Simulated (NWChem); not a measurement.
|  | SMILES | formula | geometry optimised at |
|---|---|---|---|
| A | [F][SnH2][Br] | SnH2BrF | PBE0/def2-SVP |
| B | [CH3][Ag]<-[NH3] | CH6AgN | PBE0/def2-SVP |
| C | S[SiH](O)O | SiH4SO2 | PBE0/def2-SVP |
| D | [SeH]Br | HSeBr | PBE0-D3(BJ)/def2-TZVP |

Task: Rank by dipole moment, lowest first, as NWChem gives it at B3LYP/def2-SVP; def2 core potentials past Kr. Flexible species stand in one conformer each, which need not be the lowest.

Result: C (0.85 D), D (1.22 D), A (2.82 D), B (6.34 D)
